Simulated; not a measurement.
Results of a calculation; reference values are marked as such.
Exchange energies: the exact (Fock) value of the Kohn-Sham orbitals and density-functional approximations, in hartree. Species: Cd+ [Kr] 4d10 5s1; Am [Rn] 5f7 7s2; Yb2+ [Xe] 4f14; Bk4+ [Rn] 5f7; Al3+ [Ne]. Level of theory: non-relativistic Kohn-Sham, exchange-only LDA, spin-polarised, spherical densities, point nucleus (a radial shooting solver on a logarithmic mesh with Libxc functionals). Every spin shell is full or empty, so the densities are truly spherical. Functionals are evaluated on that one density, not self-consistently.

\begin{tabular}{lrrrrr}
functional & Cd+ & Am & Yb2+ & Bk4+ & Al3+ \\ \hline
exact & -148.492 & -454.566 & -275.417 & -469.070 & -17.3460 \\
LDA & -141.21 & -438.63 & -264.96 & -452.65 & -15.854 \\
B88 & -148.57 & -454.88 & -276.36 & -469.29 & -17.346 \\
RPBE & -148.19 & -453.57 & -275.56 & -467.94 & -17.357 \\
WC & -147.24 & -452.00 & -274.33 & -466.34 & -17.040 \\
AM05 & -141.72 & -439.38 & -265.59 & -453.44 & -16.069 \\
B86b & -148.53 & -454.56 & -276.20 & -468.94 & -17.355 \\
revTPSS & -147.18 & -450.56 & -273.62 & -464.86 & -17.293 \\
MS2 & -147.67 & -451.54 & -274.29 & -465.85 & -17.380 \\
Tao-Mo & -147.34 & -450.85 & -273.83 & -465.14 & -17.342 \\
\end{tabular}

Run times: 5 timed runs behind this needed 0.14 to 0.47 s of wall time each (median 0.41 s), on one thread (processor not recorded).
